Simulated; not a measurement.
## Nudged elastic band run: AlFH₆N₂

Input:

```yaml
crystal:
  periodic: [false, false, false]
  atoms:
    - { symbol: Al, position_ang: [-0.138403, 0.07292, 0.166295] }
    - { symbol: H, position_ang: [-0.092813, -0.894605, 1.450212] }
    - { symbol: F, position_ang: [1.325353, 0.384681, -0.656952] }
    - { symbol: "N", position_ang: [-1.649229, 0.110752, -0.849115] }
    - { symbol: H, position_ang: [-2.363533, -0.615914, -0.741035] }
    - { symbol: H, position_ang: [-1.59567, 0.343642, -1.846337] }
    - { symbol: "N", position_ang: [-0.234289, 1.965312, 1.011901] }
    - { symbol: H, position_ang: [-1.100622, 2.395738, 0.655939] }
    - { symbol: H, position_ang: [0.566662, 2.531061, 0.696082] }
    - { symbol: H, position_ang: [-0.261155, 1.987813, 2.040708] }
basis:
  gaussian: { orbitals: def2-SVP }
hamiltonian:
  xc: pbe
neb:
  order_check: false
  images: 7
  f_tol: 0.05
  max_iterations: 60
  final_atoms:
    - { symbol: Al, position_ang: [-0.17095107, 0.69598245, -0.63496064] }
    - { symbol: H, position_ang: [-0.16623692, 0.25353508, 3.27467481] }
    - { symbol: F, position_ang: [1.30858978, 0.02198586, -1.05876468] }
    - { symbol: "N", position_ang: [-1.64917695, -0.01655984, -1.31002655] }
    - { symbol: H, position_ang: [-1.65944151, -0.84768688, -1.90364805] }
    - { symbol: H, position_ang: [-2.60090752, 0.32134022, -1.16208883] }
    - { symbol: "N", position_ang: [-0.15886872, 2.09285936, 0.4684495] }
    - { symbol: H, position_ang: [-0.97772725, 2.5828752, 0.83175529] }
    - { symbol: H, position_ang: [0.69421255, 2.53535889, 0.81562273] }
    - { symbol: H, position_ang: [-0.1631914, 0.64170967, 2.60668441] }
  initial_path:
    images:
      - { positions_ang: [[-0.138403, 0.07292, 0.166295], [-0.092813, -0.894605, 1.450212], [1.325353, 0.384681, -0.656952], [-1.649229, 0.110752, -0.849115], [-2.363533, -0.615914, -0.741035], [-1.59567, 0.343642, -1.846337], [-0.234289, 1.965312, 1.011901], [-1.100622, 2.395738, 0.655939], [0.566662, 2.531061, 0.696082], [-0.261155, 1.987813, 2.040708]] }
      - { positions_ang: [[-0.10248113, 0.05417717, 0.13117678], [-0.07791971, -0.6630726, 1.57144359], [1.36539671, 0.28508124, -0.6900661], [-1.64634962, 0.07742684, -0.87866425], [-2.34939337, -0.67157154, -0.77273397], [-1.66564505, 0.45326414, -1.78852449], [-0.24828806, 1.99841437, 0.92972172], [-1.13017261, 2.44186025, 0.62050749], [0.54930209, 2.55273221, 0.81356127], [-0.23814826, 1.75308792, 1.99127596]] }
      - { positions_ang: [[-0.06655925, 0.03543433, 0.09605856], [-0.06302642, -0.4315402, 1.69267518], [1.40544042, 0.18548147, -0.7231802], [-1.64347024, 0.04410168, -0.9082135], [-2.33525374, -0.72722907, -0.80443295], [-1.7356201, 0.56288628, -1.73071197], [-0.26228711, 2.03151674, 0.84754245], [-1.15972321, 2.4879825, 0.58507598], [0.53194218, 2.57440342, 0.93104054], [-0.21514153, 1.51836284, 1.94184392]] }
      - { positions_ang: [[-0.03063738, 0.0166915, 0.06094034], [-0.04813313, -0.2000078, 1.81390677], [1.44548412, 0.08588171, -0.7562943], [-1.64059086, 0.01077653, -0.93776276], [-2.32111411, -0.78288661, -0.83613192], [-1.80559515, 0.67250841, -1.67289946], [-0.27628617, 2.06461911, 0.76536317], [-1.18927382, 2.53410475, 0.54964447], [0.51458227, 2.59607463, 1.04851982], [-0.19213479, 1.28363777, 1.89241188]] }
      - { positions_ang: [[0.0052845, -0.00205134, 0.02582212], [-0.03323984, 0.03152461, 1.93513836], [1.48552783, -0.01371805, -0.78940841], [-1.63771147, -0.02254863, -0.96731201], [-2.30697448, -0.83854414, -0.8678309], [-1.8755702, 0.78213055, -1.61508695], [-0.29028523, 2.09772148, 0.68318389], [-1.21882442, 2.58022701, 0.51421296], [0.49722236, 2.61774584, 1.16599909], [-0.16912805, 1.04891269, 1.84297984]] }
      - { positions_ang: [[-0.03877439, 0.17245711, -0.13937357], [-0.06648911, 0.08702722, 2.27002248], [1.44129332, -0.00479208, -0.85674747], [-1.64057784, -0.02105144, -1.05299064], [-2.14509123, -0.84082983, -1.12678518], [-2.05690453, 0.66693297, -1.50183742], [-0.2574311, 2.09650595, 0.62950029], [-1.15855013, 2.58088905, 0.59359854], [0.54646991, 2.5971491, 1.078405], [-0.16764389, 0.94711193, 2.03390598]] }
      - { positions_ang: [[-0.08283329, 0.34696556, -0.30456926], [-0.09973838, 0.14252984, 2.60490659], [1.39705881, 0.0041339, -0.92408654], [-1.64344421, -0.01955424, -1.13866928], [-1.98320799, -0.84311551, -1.38573947], [-2.23823886, 0.55173538, -1.38858789], [-0.22457697, 2.09529042, 0.5758167], [-1.09827583, 2.5815511, 0.67298413], [0.59571746, 2.57655236, 0.99081091], [-0.16615973, 0.84531118, 2.22483212]] }
      - { positions_ang: [[-0.12689218, 0.521474, -0.46976495], [-0.13298765, 0.19803246, 2.9397907], [1.35282429, 0.01305988, -0.99142561], [-1.64631058, -0.01805704, -1.22434792], [-1.82132475, -0.84540119, -1.64469376], [-2.41957319, 0.4365378, -1.27533836], [-0.19172284, 2.09407489, 0.5221331], [-1.03800154, 2.58221315, 0.75236971], [0.644965, 2.55595563, 0.90321682], [-0.16467556, 0.74351042, 2.41575827]] }
      - { positions_ang: [[-0.17095107, 0.69598245, -0.63496064], [-0.16623692, 0.25353508, 3.27467481], [1.30858978, 0.02198586, -1.05876468], [-1.64917695, -0.01655984, -1.31002655], [-1.65944151, -0.84768688, -1.90364805], [-2.60090752, 0.32134022, -1.16208883], [-0.15886872, 2.09285936, 0.4684495], [-0.97772725, 2.5828752, 0.83175529], [0.69421255, 2.53535889, 0.81562273], [-0.1631914, 0.64170967, 2.60668441]] }
```

Command:

```bash
$ dft run input.yaml --threads 2 --pin off --max-ram 3072MiB --backend cpu --events-out ev --progress --plain --runs-dir out
```

Output, in part (warnings, iteration lines, the closing report on the highest movable image, with atoms numbered from 0):

```
NEB end point (image 0): max|allowed force component| = 2.360e-2 eV/Å (the criterion of neb.relax_end_points is 1.000e-2)
NEB end point (image 8): max|allowed force component| = 1.195e-2 eV/Å (the criterion of neb.relax_end_points is 1.000e-2)
NEB iter   1: max|band force component| = 1.028e1 eV/Å  barrier→ = 3.0029 eV  barrier← = 2.3318 eV  Δτ_max = 0.2000 Å  (235 SCF iters)
NEB iter   2: max|band force component| = 3.002e0 eV/Å  barrier→ = 1.6620 eV  barrier← = 0.9908 eV  Δτ_max = 0.2000 Å  (223 SCF iters)
NEB iter   3: max|band force component| = 3.995e0 eV/Å  barrier→ = 1.3747 eV  barrier← = 0.7035 eV  Δτ_max = 0.1010 Å  (213 SCF iters)
NEB iter   4: max|band force component| = 1.135e0 eV/Å  barrier→ = 1.3712 eV  barrier← = 0.7000 eV  Δτ_max = 0.2000 Å  (190 SCF iters)
NEB iter   5: max|band force component| = 6.142e0 eV/Å  barrier→ = 1.6014 eV  barrier← = 0.9302 eV  Δτ_max = 0.0996 Å  (201 SCF iters)
NEB iter   6: max|band force component| = 6.471e-1 eV/Å  barrier→ = 1.1356 eV  barrier← = 0.4645 eV  Δτ_max = 0.0977 Å  (187 SCF iters)
NEB iter   7: max|band force component| = 5.729e-1 eV/Å  barrier→ = 1.1142 eV  barrier← = 0.4430 eV  CI = image 4  Δτ_max = 0.2000 Å  (188 SCF iters)
NEB iter   8: max|band force component| = 1.063e0 eV/Å  barrier→ = 1.3641 eV  barrier← = 0.6929 eV  CI = image 4  Δτ_max = 0.0995 Å  (193 SCF iters)
NEB iter   9: max|band force component| = 8.390e-1 eV/Å  barrier→ = 1.2989 eV  barrier← = 0.6277 eV  CI = image 4  Δτ_max = 0.0925 Å  (194 SCF iters)
NEB iter  10: max|band force component| = 7.017e-1 eV/Å  barrier→ = 1.2553 eV  barrier← = 0.5841 eV  CI = image 4  Δτ_max = 0.1074 Å  (191 SCF iters)
NEB iter  11: max|band force component| = 1.720e-1 eV/Å  barrier→ = 1.2400 eV  barrier← = 0.5688 eV  CI = image 4  Δτ_max = 0.0220 Å  (189 SCF iters)
NEB iter  12: max|band force component| = 8.384e-2 eV/Å  barrier→ = 1.2365 eV  barrier← = 0.5653 eV  CI = image 4  Δτ_max = 0.0998 Å  (183 SCF iters)
NEB iter  13: max|band force component| = 1.119e-1 eV/Å  barrier→ = 1.2327 eV  barrier← = 0.5615 eV  CI = image 4  Δτ_max = 0.0501 Å  (184 SCF iters)
NEB iter  14: max|band force component| = 9.970e-2 eV/Å  barrier→ = 1.2302 eV  barrier← = 0.5591 eV  CI = image 4  Δτ_max = 0.0500 Å  (180 SCF iters)
NEB iter  15: max|band force component| = 7.285e-2 eV/Å  barrier→ = 1.2280 eV  barrier← = 0.5569 eV  CI = image 4  Δτ_max = 0.0500 Å  (178 SCF iters)
NEB iter  16: max|band force component| = 5.487e-2 eV/Å  barrier→ = 1.2262 eV  barrier← = 0.5551 eV  CI = image 4  Δτ_max = 0.0500 Å  (179 SCF iters)
NEB iter  17: max|band force component| = 4.130e-2 eV/Å  barrier→ = 1.2248 eV  barrier← = 0.5536 eV  CI = image 4  Δτ_max = 0.0465 Å  (178 SCF iters)
NEB iter  18: max|band force component| = 6.648e-2 eV/Å  barrier→ = 1.2240 eV  barrier← = 0.5528 eV  CI = image 4  Δτ_max = 0.0995 Å  (28 SCF iters)
NEB iter  19: max|band force component| = 3.040e-2 eV/Å  barrier→ = 1.2238 eV  barrier← = 0.5526 eV  CI = image 4  Δτ_max = 0.0000 Å  (366 SCF iters)
Total energy: -12377.47900461 eV, -454.8639636627 hartree
Atom 0 at    -0.191398     0.392145    -0.009047 Å, force     0.007226     0.009715     0.005747 eV/Å
Atom 1 at    -0.314712     0.027231     1.784460 Å, force     0.003560    -0.000908    -0.002216 eV/Å
Atom 2 at     1.337554    -0.179082    -0.430920 Å, force    -0.002472    -0.002000    -0.000548 eV/Å
Atom 3 at    -1.603831    -0.038354    -1.009643 Å, force     0.001496     0.002513     0.005454 eV/Å
Atom 4 at    -1.671549    -0.922737    -1.518055 Å, force    -0.001526     0.000841    -0.002970 eV/Å
Atom 5 at    -2.527361     0.395090    -0.956455 Å, force    -0.003715    -0.004213    -0.001670 eV/Å
Atom 6 at    -0.146640     2.123109     0.789052 Å, force     0.002170    -0.013335    -0.001295 eV/Å
Atom 7 at    -0.912530     2.805546     0.730680 Å, force    -0.000105     0.001552    -0.000853 eV/Å
Atom 8 at     0.747194     2.628171     0.844057 Å, force    -0.000111     0.000439     0.001430 eV/Å
Atom 9 at    -0.260426     1.050280     1.703568 Å, force    -0.006523     0.005397    -0.003077 eV/Å
Dipole moment:    -0.463119     0.505338     0.125250 e Å
```

The run converged. The band force fell under the threshold earlier too, but the program's further tests of the path sent the band on. A vibrational analysis at the climbing image gives one clearly imaginary mode, 1018i cm⁻¹: a first-order saddle point. The orbitals stay closed-shell, which can raise the energy where a bond breaks towards radicals; this wasn't checked here.

Final band (atoms are numbered from 1 in the order of the input):

| image | path coordinate (Å) | energy (eV) | Al1–H2 (Å) | N7–H10 (Å) | H2–H10 (Å) |
| --- | --- | --- | --- | --- | --- |
| 0 | 0.00 | 0.00 | 1.61 | 1.03 | 2.95 |
| 1 | 0.82 | 0.06 | 1.61 | 1.03 | 2.88 |
| 2 | 1.65 | 0.17 | 1.61 | 1.03 | 2.72 |
| 3 | 2.47 | 0.32 | 1.63 | 1.04 | 2.01 |
| 4 | 3.30 | 1.22 | 1.83 | 1.41 | 1.03 |
| 5 | 4.01 | 0.76 | 2.32 | 2.14 | 0.79 |
| 6 | 4.73 | 0.68 | 3.01 | 2.59 | 0.77 |
| 7 | 5.44 | 0.68 | 3.51 | 2.59 | 0.77 |
| 8 | 6.15 | 0.67 | 3.93 | 2.58 | 0.77 |

Time of the run: 94 s on 2 threads of Intel(R) Xeon(R) 6975P-C (Granite Rapids), on a shared host, peak memory 0.14 GiB.
